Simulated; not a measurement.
A geometry optimisation was started from the structure below. C2H11NSi2 (intended: SMILES CC(N)([SiH3])[SiH3]), positions of C1 and Si5 exchanged.

```xyz
16

C     -1.7056    -0.5588     0.1073
C      0.0363     0.1422     0.2189
N      0.4721     0.1305     1.6176
Si     1.1717    -0.9298    -0.8399
Si     0.0376     1.5804    -0.3111
H     -0.6268     2.2208     0.3085
H      1.0628     2.0077    -0.2724
H     -0.3173     1.6157    -1.3641
H      0.4977    -0.8562     1.9661
H      1.4504     0.4974     1.6778
H      0.7084    -0.9100    -2.2355
H      1.1543    -2.3116    -0.3372
H      2.5431    -0.4039    -0.7734
H     -2.6152     0.2586     0.9236
H     -1.7131    -1.9421     0.6062
H     -2.1563    -0.5410    -1.2924
```
Charge 0, spin multiplicity 1.

Task: Does this structure survive relaxation with PBE0/def2-TZVP, restricted, and what comes out?

Result: After 13 energy evaluations the energy has fallen by 1353.4 kJ/mol and it is the intended molecule with like atoms exchanged. Against the start: Newly counted as bonds: C1–C2 (1.88 → 1.53 Å), C1–H14 (1.47 → 1.09 Å), C1–H15 (1.47 → 1.10 Å), C1–H16 (1.47 → 1.09 Å). The end point (C1): minimum.

Final geometry:
Bonds (Å): C1–C2 1.529, C1–H14 1.094, C1–H15 1.097, C1–H16 1.093, C2–N3 1.477, C2–Si4 1.897, C2–Si5 1.892, N3–H9 1.016, N3–H10 1.014, Si4–H11 1.490, Si4–H12 1.492, Si4–H13 1.490, Si5–H6 1.487, Si5–H7 1.489, Si5–H8 1.489; angles (°): C2–C1–H14 110.5, C2–C1–H15 111.0, C2–C1–H16 111.8, H14–C1–H15 107.4, H14–C1–H16 108.5, H15–C1–H16 107.4, C1–C2–N3 108.4, C1–C2–Si4 110.2, C1–C2–Si5 109.1, N3–C2–Si4 110.7, N3–C2–Si5 106.5, Si4–C2–Si5 111.8, C2–N3–H9 110.6, C2–N3–H10 111.6, H9–N3–H10 107.1, C2–Si4–H11 113.8, C2–Si4–H12 107.7, C2–Si4–H13 109.5, H11–Si4–H12 108.8, H11–Si4–H13 108.7, H12–Si4–H13 108.3, C2–Si5–H6 110.0, C2–Si5–H7 109.7, C2–Si5–H8 110.2, H6–Si5–H7 109.2, H6–Si5–H8 109.3, H7–Si5–H8 108.6.

Another start of this set ends 1.85 kJ/mol lower at this level (same bonds; that end against this one: another conformation, C–C–N–H torsions 60° against 59/178°; Cs). Bonds are judged by distance (1.2 times the sum of covalent radii, 1.32 for bridging hydrogen, 1.5 where pieces are held stiffly; atoms across a flat four-ring of two O, N, S or halogen bridges, and doubly bridged s-block atoms, are not joined).
